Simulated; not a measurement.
Sc III, 19 electrons, occupied as [Ar] 3d1.

Calculated with a radial shooting solver on a logarithmic mesh with Libxc functionals: scalar-relativistic Kohn-Sham, PBEsol, spin-polarised, spherical densities, finite nucleus; open shells are filled with parallel spins first; Fermi nuclear charge, rms radius 3.5459 fm.

Energy parts (Ry):
part                       energy
total                 -1524.86748
kinetic                1536.29127
electron-nucleus      -3603.10035
Hartree                 617.21909
exchange-correlation    -75.27749

Orbitals (lengths in bohr, moments of r in powers of bohr; r(max) is where P^2 peaks):
orbital  occ.  eigenvalue (Ry)   r(max)      <r^4>
1s up       1        -323.9242  0.04784  0.0001330
1s down     1        -323.9249  0.04784  0.0001330
2s up       1        -35.95239   0.2839    0.03466
2s down     1        -35.93364   0.2838    0.03458
2p up       3        -29.65218   0.2324    0.02846
2p down     3        -29.63769   0.2323    0.02838
3s up       1         -5.19013   0.9272      2.868
3s down     1         -5.12418   0.9269      2.862
3p up       3         -3.62029   0.9686      4.398
3p down     3         -3.55346   0.9680      4.395
3d up       1         -1.34174    1.079      21.41
3d down     0         -1.27449    1.077      21.73
4s up       0         -1.16916    2.723      170.0
4p up       0         -0.86429    3.214      333.1

The highest occupied level is 3d up at -18.255 eV. The electron density at the nucleus is 7274 e/bohr^3 (large components only). The spin density at the nucleus is -0.2675 e/bohr^3 (1s 0.0018, 2s -0.2488, 3s -0.0205). Spin moment in Bohr magnetons: 1. The density falls to 0.001 e/bohr^3 at r = 3.10 bohr.

The calculation behind this took 0.17 s of wall time on one thread (processor not recorded).
